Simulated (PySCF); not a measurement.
## Telling isomers of C$_{7}$H$_{8}$O$_{4}$ apart by NMR

Calculated, not measured (PySCF 2.14.0 with density-fitted response routines): structure optimised with GFN2-xTB, σ from GIAO-PBE0/pcSseg-1. Equivalent nuclei averaged, non-relativistic, gas phase, one computed conformer.

Referencing at the same level of theory: TMS for 1H (σref 31.72), 13C (σref 186.93). Where no couplings were computed, multiplicities follow the n + 1 count of equivalent neighbours, and m marks all less simple cases (inequivalent or close neighbours, rings, F or P nearby). Shifts are as computed. Against solution values, carbons near 30 ppm lie about +3 ppm off and those near 130 ppm about +5 ppm. Of 1211 compounds with measured shifts, 218 miss one by over three times the rms of a fit or turn the order of signals round; such compounds aren't used in these exercises.

(1) Tabulate the signals of `C=C[C@@H]1OC(=O)C(=O)O[C@@H]1C`, `O=CO[C@@H]1CC(=O)CCC1=O` and their relative energies.

(2) What is the quickest way to tell C=C[C@@H]1OC(=O)C(=O)O[C@@H]1C from O=CO[C@@H]1CC(=O)CCC1=O?

Results:

(1) 
```json
{"SMILES": "C=C[C@@H]1OC(=O)C(=O)O[C@@H]1C", "carbon types": "2×C 3×CH 1×CH2 1×CH3", "δC": "160.5, 159.1, 136.9, 130.7, 82.7, 77.5, 18.7", "δH": "6.22 (m, 1H), 6.04 (m, 1H), 5.80 (m, 1H), 4.79 (m, 1H), 4.70 (m, 1H), 1.48 (d, 3H)", "E rel. (kcal/mol)": "17.3"}
{"SMILES": "O=CO[C@@H]1CC(=O)CCC1=O", "carbon types": "2×C 2×CH 3×CH2", "δC": "207.4, 206.2, 164.8, 76.9, 48.8, 43.5, 38.4", "δH": "8.25 (s, 1H), 5.61 (m, 1H), 2.97 (m, 1H), 2.97 (m, 1H), 2.70 (m, 1H), 2.69 (m, 1H), 2.69 (m, 1H), 2.67 (m, 1H)", "E rel. (kcal/mol)": "0.0"}
```

Energies are electronic energies at PBE0/pcSseg-1 on these geometries, without zero-point or thermal terms, each for the one conformer computed, which needn't be the lowest.

(2) Both give the same number of carbon signals, but DEPT or the intensities differ. The first has a terminal =CH2 carbon at 130.7 ppm, the second an sp3 CH2 α to a carbonyl at 48.8 ppm. Their most deshielded carbons lie at 160.5 and 207.4 ppm. In the proton spectra the most deshielded non-exchanging signals are 6.22 (m, 1H) and 8.25 (s, 1H).

Of two timed runs behind this (PBE0/pcSseg-1 NMR shielding; inputs of 19 atoms), the shorter took 46 s of wall time and the longer 82 s, on one thread (processor not recorded).
